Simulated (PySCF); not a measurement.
## Radial density of Po⁴⁸⁺ (polonium, charge +48)

UHF, [Kr], closed-shell 1S. Calculation: PySCF 2.14, in an uncontracted even-tempered set (18 s from 6.1 bohr⁻², ratio 2.5; 14 p from 8 bohr⁻², ratio 2.5; 8 d from 14 bohr⁻², ratio 2.5; 4 f from 42 bohr⁻², ratio 2.7; 4 g from 62 bohr⁻², ratio 2.7); the spin-free X2C one-electron Hamiltonian (Gaussian nucleus).

```
r (bohr)  4πr²ρ (e/bohr)
  0.0138           113.7
  0.0232           108.0
  0.0390           152.4
  0.0656           133.9
   0.110           131.2
   0.186           96.69
   0.312           39.66
   0.525           8.022
   0.883         0.02096
```

Densities and radii are taken from the X2C orbitals without a picture-change correction, which distorts them close to the nucleus.

Spin-orbit coupling, which splits the p, d and f shells strongly at this Z, is absent.

Timing: the PySCF run behind this took 9.5 s of wall time on 2 threads of Arm Neoverse V2. The host was shared with other jobs. Work shared with other runs, such as the integrals, isn't counted.
